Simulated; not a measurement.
Species: CH6Si2, SMILES `C=[SiH][SiH3]` (charge 0, multiplicity 1).

### Question
Give a relaxed geometry from B3LYP-D3(BJ)/def2-TZVP.

### Answer
One answer among several that fit: the end point of this relaxation (other conformers can exist; outside a Z-matrix the atoms follow the SMILES, hydrogens last).
Cartesian coordinates (Å) in one orientation:
```xyz
9

C      1.813    -0.348     0.574
Si     0.546     0.690     0.086
Si    -1.564    -0.131    -0.449
H      2.804     0.007     0.831
H      1.673    -1.419     0.653
H      0.783     2.148    -0.002
H     -2.595     0.448     0.444
H     -1.539    -1.603    -0.288
H     -1.921     0.208    -1.848
```
